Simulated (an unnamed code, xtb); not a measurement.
One start, two levels: C5H11Si (intended: SMILES [CH]=C[Si](C)(C)C), all coordinates scaled by 1.25.

```xyz
17

C     -3.4037    -0.1499    -0.7447
C     -2.2090     0.7619    -0.1719
Si     0.1150     0.1050     0.0734
C      1.0235     1.2945     1.9310
C      0.2523    -2.2449     0.4333
C      1.2461     0.7021    -1.9406
H     -3.5080    -1.4059    -1.1870
H     -2.4362     2.0407     0.2138
H      2.3794     1.3356     1.8687
H      0.6850     0.7072     3.1075
H      0.5795     2.5760     1.9719
H     -0.3827    -2.6072     1.5770
H     -0.3206    -2.9306    -0.5878
H      1.5429    -2.6572     0.5299
H      1.0314     2.0029    -2.2651
H      2.5880     0.5234    -1.8260
H      0.8171    -0.0537    -2.9832
```
Charge 0, spin multiplicity 2.

With GFN2-xTB (xtb) the first stationary point (minimum) lies 1417.0 kJ/mol below the start; the intended bonds are there; point group Cs.

Q: What does PBE0/def2-TZVP, unrestricted (unnamed code) give from the same start?

A: The same connectivity: the first stationary point (minimum) lies 1477.9 kJ/mol below the start; the intended bonds are there; point group Cs.
Bond lengths (Å): C1–C2 1.303, C1–H7 1.083, C2–Si3 1.887, C2–H8 1.094, Si3–C4 1.875, Si3–C5 1.872, Si3–C6 1.875, C4–H9 1.094, C4–H10 1.093, C4–H11 1.093, C5–H12 1.093, C5–H13 1.093, C5–H14 1.094, C6–H15 1.093 (the first ones only); angles (°): C2–C1–H7 136.6, C1–C2–Si3 123.4, C1–C2–H8 119.2, Si3–C2–H8 117.4, C2–Si3–C4 108.4, C2–Si3–C5 109.6, C2–Si3–C6 108.4, C4–Si3–C5 110.4, C4–Si3–C6 109.7, C5–Si3–C6 110.4, Si3–C4–H9 110.9, Si3–C4–H10 111.1, Si3–C4–H11 111.2, H9–C4–H10 108.0 (the first ones only). GFN2-xTB: This xTB method has no spin polarisation; the multiplicity only sets the occupations.
PBE0: <S²> = 0.76. Bonds are judged by distance (1.2 times the sum of covalent radii, 1.32 for bridging hydrogen, 1.5 where pieces are held stiffly; atoms across a flat four-ring of two O, N, S or halogen bridges, and doubly bridged s-block atoms, are not joined).
